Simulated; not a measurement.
The first iterations of a band of C$_{2}$H$_{3}$BF (7 atoms, charge 0, multiplicity 2).

These are results of UKS B3LYP-D4/def2-SVP, not measurements.

- movable images: 9
- climbing image: yes
- spring: 5.0 eV/Å²
- optimiser: quadratic models (default)
- start path: through a guess of the saddle point
- force threshold: 0.05 eV/Å
- iteration limit: 60
- end points: relaxed

First end point:

```xyz
7
Properties=species:S:1:pos:R:3
C -0.552 0.768 -0.473
B 0.270 -0.351 0.189
C 0.976 -1.335 0.791
F 1.649 -2.267 1.363
H -1.068 0.429 -1.386
H -1.334 1.104 0.233
H 0.060 1.652 -0.718
```

Last end point:

```xyz
7
Properties=species:S:1:pos:R:3
C -0.316 0.819 -1.164
B -0.011 0.029 -0.046
C 0.262 -0.765 1.164
F 1.086 -1.816 1.153
H -0.748 0.404 -2.081
H -0.143 -0.569 2.165
H -0.131 1.899 -1.191
```

| iteration | highest image above the first end (eV) | largest band force component (eV/Å) |
| --- | --- | --- |
| 1 | 2.762 | 3.583 |
| 2 | 2.282 | 2.231 |
| 3 | 2.234 | 2.216 |
| 4 | 2.215 | 2.358 |
| 5 | 2.147 | 2.379 |
| 6 | 2.099 | 1.362 |
| 7 | 2.088 | 1.248 |

Question: Does the band converge within its limit, and where does its top end?

Answer: The run converged. It ended after 22 iterations with the highest image 2.034 eV above the first end. A vibrational analysis at the climbing image gives one clearly imaginary mode, 1132i cm⁻¹: a first-order saddle point.

Time of the run: 6.7 min on 2 threads of Intel(R) Xeon(R) Platinum 8259CL CPU @ 2.50GHz (Skylake/Cascade Lake), with other jobs on the host, peak memory 0.21 GiB.
